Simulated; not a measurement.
Species: At49+. Configuration: [Ar] 3d10 4s2 4p5 4d1 (not the ground configuration). Method: scalar-relativistic Kohn-Sham, revPBE, spin-polarised, spherical densities, point nucleus; open shells are filled with parallel spins first (spin-orbit coupling, left out, can overturn this in heavy ions); computed with a radial shooting solver on a logarithmic mesh with Libxc functionals.

Radial electron density D(r) = 4 pi r^2 rho(r):

r (bohr)  D(r) (e/bohr)  spin D(r)
0.002097          39.29   0.000469
0.002384          45.69   0.000879
0.002709          52.78    0.00153
0.003079          60.51    0.00253
0.003472          68.24    0.00396
0.003946          76.84    0.00623
0.004485          85.59    0.00964
0.005097          94.18     0.0147
0.005793          102.2     0.0221
0.006531          108.8     0.0321
0.007423          114.5     0.0472
0.008437          118.4     0.0686
0.009589          120.1     0.0982
0.0109            119.6      0.139
0.01229           117.3      0.189
0.01397           113.7      0.257
0.01587           109.7      0.343
0.01804           106.8      0.446
0.0205            106.5      0.563
0.02312           109.6      0.680
0.02628           117.2      0.799
0.02986           128.5      0.898
0.03394           141.7      0.959
0.03858           153.5      0.970
0.04384           160.5      0.935
0.04943           160.4      0.890
0.05618           152.6      0.887
0.06386           139.6       1.01
0.07258           126.7       1.34
0.08249           119.7       1.88
0.093             121.7       2.45
0.1057            131.3       2.89
0.1201            141.6       2.85
0.1365            143.5       2.17
0.1552            131.2       1.05
0.175             108.1      0.210
0.1989            79.64      0.308
0.226             57.17       1.89
0.2569            45.58       4.57
0.292             41.76       7.11
0.3292            38.78       8.17
0.3741            31.65       7.38
0.4252            21.14       5.22
0.4833            11.14       2.88
0.5493            4.531       1.23
0.6243            1.388      0.397
0.7039           0.3448      0.105
0.8             0.05566     0.0182
0.9093         0.006099    0.00217
1.033         0.0004340   0.000169

D(r) has 3 maxima, at r = 0.00990, 0.0464, 0.131 bohr, and minima at 0.0195, 0.0852 bohr, inside which lie 1.87, 10.89 electrons.

The run behind this took 0.21 s (wall time) on one thread (processor not recorded).
